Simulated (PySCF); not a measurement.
Isomers of C4H8FNSi2.

All values: wB97X-D/def2-SVPD (PySCF) at GFN2-xTB geometries, gas phase, one conformer each. Core orbitals are frozen in the response; Δα² is half the sum of the squared differences of the principal polarisabilities.

Task: Rank by polarisability anisotropy Δα, lowest first.
A. `[CH3:1][C@@H:2]1[SiH2:3][C@@H:4]([F:5])[Si@@H:6]1[C:7]#[N:8]` with C1–C2–Si3–C4 -130°, C2–Si3–C4–F5 -109°, Si3–C4–Si6–C7 104°, C1–C2–Si6–C4 130°
B. `[N:1]#[C:2][C@@H:3]1[CH2:4][SiH2:5][SiH2:6][C@@H:7]1[F:8]` with C2–C3–C4–Si5 -174°, C3–C4–Si5–Si6 24°, C4–Si5–Si6–C7 3°, Si5–Si6–C7–F8 89°
C. `[CH:1]#[C:2][Si@@H:3]1[CH2:4][C@H:5]([F:6])[SiH2:7][NH:8]1` with C2–Si3–C4–C5 -89°, Si3–C4–C5–F6 85°, C4–C5–Si7–N8 23°, C5–Si7–N8–Si3 -3°
D. `[N:1]#[C:2][C@@H:3]1[SiH2:4][SiH2:5][CH2:6][C@@H:7]1[F:8]` with C2–C3–Si4–Si5 -154°, C3–Si4–Si5–C6 3°, Si4–Si5–C6–C7 25°, Si5–C6–C7–F8 64°
E. `[CH3:1][C@@H:2]1[SiH2:3][C@@H:4]([F:5])[Si@H:6]1[C:7]#[N:8]` with C1–C2–Si3–C4 -111°, C2–Si3–C4–F5 -130°, Si3–C4–Si6–C7 -103°, C1–C2–Si6–C4 111°
F. `[N:1]#[C:2][Si@@H:3]1[SiH2:4][CH2:5][CH2:6][C@H:7]1[F:8]` with C2–Si3–Si4–C5 -108°, Si3–Si4–C5–C6 27°, Si4–C5–C6–C7 -51°, C5–C6–C7–F8 -67°

Result: F (3.23 Å³), A (3.53 Å³), E (3.92 Å³), C (4.28 Å³), B (5.03 Å³), D (5.47 Å³).

Task: Rank by dipole moment, highest first.
A. `[N:1]#[C:2][Si@@H:3]1[SiH2:4][CH2:5][CH2:6][C@H:7]1[F:8]` with C2–Si3–Si4–C5 -108°, Si3–Si4–C5–C6 27°, Si4–C5–C6–C7 -51°, C5–C6–C7–F8 -67°
B. `[CH3:1][C@@H:2]1[SiH2:3][C@@H:4]([F:5])[Si@H:6]1[C:7]#[N:8]` with C1–C2–Si3–C4 -111°, C2–Si3–C4–F5 -130°, Si3–C4–Si6–C7 -103°, C1–C2–Si6–C4 111°
C. `[CH:1]#[C:2][Si@@H:3]1[CH2:4][C@H:5]([F:6])[SiH2:7][NH:8]1` with C2–Si3–C4–C5 -89°, Si3–C4–C5–F6 85°, C4–C5–Si7–N8 23°, C5–Si7–N8–Si3 -3°
D. `[N:1]#[C:2][C@@H:3]1[CH2:4][SiH2:5][SiH2:6][C@@H:7]1[F:8]` with C2–C3–C4–Si5 -174°, C3–C4–Si5–Si6 24°, C4–Si5–Si6–C7 3°, Si5–Si6–C7–F8 89°
E. `[CH3:1][C@@H:2]1[SiH2:3][C@H:4]([F:5])[Si@@H:6]1[C:7]#[N:8]` with C1–C2–Si3–C4 -138°, C2–Si3–C4–F5 136°, Si3–C4–Si6–C7 95°, C1–C2–Si6–C4 138°
F. `[CH:1]#[C:2][Si@@H:3]1[CH2:4][C@@H:5]([F:6])[SiH2:7][NH:8]1` with C2–Si3–C4–C5 -88°, Si3–C4–C5–F6 -159°, C4–C5–Si7–N8 28°, C5–Si7–N8–Si3 -8°

Result: B (5.24 D), E (5.09 D), D (4.90 D), A (3.34 D), F (2.33 D), C (1.50 D).

Task: Rank by HOMO energy, highest first.
A. `[CH3:1][C@@H:2]1[SiH2:3][C@@H:4]([F:5])[Si@H:6]1[C:7]#[N:8]` with C1–C2–Si3–C4 -111°, C2–Si3–C4–F5 -130°, Si3–C4–Si6–C7 -103°, C1–C2–Si6–C4 111°
B. `[N:1]#[C:2][C@@H:3]1[CH2:4][SiH2:5][SiH2:6][C@@H:7]1[F:8]` with C2–C3–C4–Si5 -174°, C3–C4–Si5–Si6 24°, C4–Si5–Si6–C7 3°, Si5–Si6–C7–F8 89°
C. `[CH:1]#[C:2][Si@@H:3]1[CH2:4][C@@H:5]([F:6])[SiH2:7][NH:8]1` with C2–Si3–C4–C5 -88°, Si3–C4–C5–F6 -159°, C4–C5–Si7–N8 28°, C5–Si7–N8–Si3 -8°
D. `[N:1]#[C:2][C@@H:3]1[SiH2:4][SiH2:5][CH2:6][C@@H:7]1[F:8]` with C2–C3–Si4–Si5 -154°, C3–Si4–Si5–C6 3°, Si4–Si5–C6–C7 25°, Si5–C6–C7–F8 64°

Result: C (-9.48 eV), A (-9.99 eV), D (-10.11 eV), B (-10.24 eV).

All values together:

```json
{"SMILES": "N#C[Si@@H]1CCC[Si@@H]1F", "μ (D)": "5.36", "HOMO (eV)": "-9.98", "LUMO (eV)": "0.31", "α (Å³)": "14.58", "Δα (Å³)": "4.11"}
{"SMILES": "C[C@@H]1[SiH2][C@H](F)[Si@@H]1C#N", "μ (D)": "5.09", "HOMO (eV)": "-9.98", "LUMO (eV)": "0.51", "α (Å³)": "14.71", "Δα (Å³)": "3.05"}
{"SMILES": "N#C[C@@H]1C[SiH2][SiH2][C@@H]1F", "μ (D)": "4.90", "HOMO (eV)": "-10.24", "LUMO (eV)": "1.03", "α (Å³)": "15.20", "Δα (Å³)": "5.03"}
{"SMILES": "C#C[Si@@H]1C[C@H](F)[SiH2]N1", "μ (D)": "1.50", "HOMO (eV)": "-9.40", "LUMO (eV)": "1.41", "α (Å³)": "14.66", "Δα (Å³)": "4.28"}
{"SMILES": "N#C[Si@@H]1[SiH2]CC[C@H]1F", "μ (D)": "3.34", "HOMO (eV)": "-10.02", "LUMO (eV)": "0.79", "α (Å³)": "15.06", "Δα (Å³)": "3.23"}
{"SMILES": "C#C[Si@@H]1C[C@@H](F)[SiH2]N1", "μ (D)": "2.33", "HOMO (eV)": "-9.48", "LUMO (eV)": "1.23", "α (Å³)": "14.66", "Δα (Å³)": "4.44"}
{"SMILES": "C[C@@H]1[SiH2][C@@H](F)[Si@H]1C#N", "μ (D)": "5.24", "HOMO (eV)": "-9.99", "LUMO (eV)": "0.46", "α (Å³)": "14.79", "Δα (Å³)": "3.92"}
{"SMILES": "N#C[C@@H]1C[SiH2][SiH2][C@H]1F", "μ (D)": "2.35", "HOMO (eV)": "-10.08", "LUMO (eV)": "1.12", "α (Å³)": "14.88", "Δα (Å³)": "1.02"}
{"SMILES": "C[C@@H]1[SiH2][C@@H](F)[Si@@H]1C#N", "μ (D)": "3.25", "HOMO (eV)": "-9.97", "LUMO (eV)": "0.50", "α (Å³)": "14.71", "Δα (Å³)": "3.53"}
{"SMILES": "N#C[C@@H]1[SiH2][SiH2]C[C@@H]1F", "μ (D)": "5.20", "HOMO (eV)": "-10.11", "LUMO (eV)": "1.05", "α (Å³)": "15.15", "Δα (Å³)": "5.47"}
{"SMILES": "N#C[C@@H]1[SiH2][SiH2]C[C@H]1F", "μ (D)": "2.57", "HOMO (eV)": "-10.15", "LUMO (eV)": "1.11", "α (Å³)": "14.96", "Δα (Å³)": "2.30"}
```

Conformers: `[N:1]#[C:2][Si@@H:3]1[CH2:4][CH2:5][CH2:6][Si@@H:7]1[F:8]` with C2–Si3–C4–C5 -145°, Si3–C4–C5–C6 51°, C4–C5–C6–Si7 -52°, C5–C6–Si7–F8 146°; `[CH3:1][C@@H:2]1[SiH2:3][C@H:4]([F:5])[Si@@H:6]1[C:7]#[N:8]` with C1–C2–Si3–C4 -138°, C2–Si3–C4–F5 136°, Si3–C4–Si6–C7 95°, C1–C2–Si6–C4 138°; `[N:1]#[C:2][C@@H:3]1[CH2:4][SiH2:5][SiH2:6][C@@H:7]1[F:8]` with C2–C3–C4–Si5 -174°, C3–C4–Si5–Si6 24°, C4–Si5–Si6–C7 3°, Si5–Si6–C7–F8 89°; `[CH:1]#[C:2][Si@@H:3]1[CH2:4][C@H:5]([F:6])[SiH2:7][NH:8]1` with C2–Si3–C4–C5 -89°, Si3–C4–C5–F6 85°, C4–C5–Si7–N8 23°, C5–Si7–N8–Si3 -3°; `[N:1]#[C:2][Si@@H:3]1[SiH2:4][CH2:5][CH2:6][C@H:7]1[F:8]` with C2–Si3–Si4–C5 -108°, Si3–Si4–C5–C6 27°, Si4–C5–C6–C7 -51°, C5–C6–C7–F8 -67°; `[CH:1]#[C:2][Si@@H:3]1[CH2:4][C@@H:5]([F:6])[SiH2:7][NH:8]1` with C2–Si3–C4–C5 -88°, Si3–C4–C5–F6 -159°, C4–C5–Si7–N8 28°, C5–Si7–N8–Si3 -8°; `[CH3:1][C@@H:2]1[SiH2:3][C@@H:4]([F:5])[Si@H:6]1[C:7]#[N:8]` with C1–C2–Si3–C4 -111°, C2–Si3–C4–F5 -130°, Si3–C4–Si6–C7 -103°, C1–C2–Si6–C4 111°; `[N:1]#[C:2][C@@H:3]1[CH2:4][SiH2:5][SiH2:6][C@H:7]1[F:8]` with C2–C3–C4–Si5 -71°, C3–C4–Si5–Si6 -26°, C4–Si5–Si6–C7 0°, Si5–Si6–C7–F8 -92°; `[CH3:1][C@@H:2]1[SiH2:3][C@@H:4]([F:5])[Si@@H:6]1[C:7]#[N:8]` with C1–C2–Si3–C4 -130°, C2–Si3–C4–F5 -109°, Si3–C4–Si6–C7 104°, C1–C2–Si6–C4 130°; `[N:1]#[C:2][C@@H:3]1[SiH2:4][SiH2:5][CH2:6][C@@H:7]1[F:8]` with C2–C3–Si4–Si5 -154°, C3–Si4–Si5–C6 3°, Si4–Si5–C6–C7 25°, Si5–C6–C7–F8 64°; `[N:1]#[C:2][C@@H:3]1[SiH2:4][SiH2:5][CH2:6][C@H:7]1[F:8]` with C2–C3–Si4–Si5 -94°, C3–Si4–Si5–C6 1°, Si4–Si5–C6–C7 -28°, Si5–C6–C7–F8 -64°.

Cost: 11 timed runs behind this (TDDFT wB97X-D/def2-SVPD; inputs of 16 atoms) took 59 s to 2.1 min of wall time each (median 71 s), on one thread of various Arm Neoverse and Intel Xeon processors (where recorded). Some hosts were shared with other jobs, which can slow a run.
